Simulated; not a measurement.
The iron ion Fe+, 25 electrons, occupied as [Ar] 3d6 4s1. Method: non-relativistic Kohn-Sham, PBE, spin-polarised, spherical densities, point nucleus; open shells are filled with parallel spins first; computed with a radial shooting solver on a logarithmic mesh with Libxc functionals.

Unscreened Slater integrals over Kohn-Sham orbitals (eV). They are taken over the spin-up orbitals. Empty in this configuration: 4p.

F0(4s,4s): 9.1409
F0(4s,3d): 11.492
G2(4s,3d): 1.4642
F0(4s,3p): 11.778
G1(4s,3p): 0.70579
F0(4s,3s): 11.824
G0(4s,3s): 0.50566
F0(4s,4p): 8.0570
G1(4s,4p): 5.1998
F0(3d,3d): 23.339
F2(3d,3d): 10.610
F4(3d,3d): 6.5656
F0(3d,3p): 25.636
F2(3d,3p): 11.968
G1(3d,3p): 14.834
G3(3d,3p): 8.9476
F0(3d,3s): 26.161
G2(3d,3s): 11.197
F0(3d,4p): 9.4389
F2(3d,4p): 2.0336
G1(3d,4p): 0.92718
G3(3d,4p): 0.74442
F0(3p,3p): 28.601
F2(3p,3p): 14.295
F0(3p,3s): 29.238
G1(3p,3s): 19.368
F0(3p,4p): 9.6062
F2(3p,4p): 1.5672
G0(3p,4p): 0.37866
G2(3p,4p): 0.42975
F0(3s,3s): 29.932
F0(3s,4p): 9.6331
G1(3s,4p): 0.43196
F0(4p,4p): 7.3115
F2(4p,4p): 3.8275

Derived for the open shells (J is the average intra-shell exchange parameter used in DFT+U). 3d: Racah B = F2/49 - 5 F4/441 = 0.1421 eV, C = 35 F4/441 = 0.5211 eV, C/B = 3.67, F4/F2 = 0.619, J = (F2 + F4)/14 = 1.227 eV.

Run time: the run behind this took 0.16 s of wall time on one thread (processor not recorded).
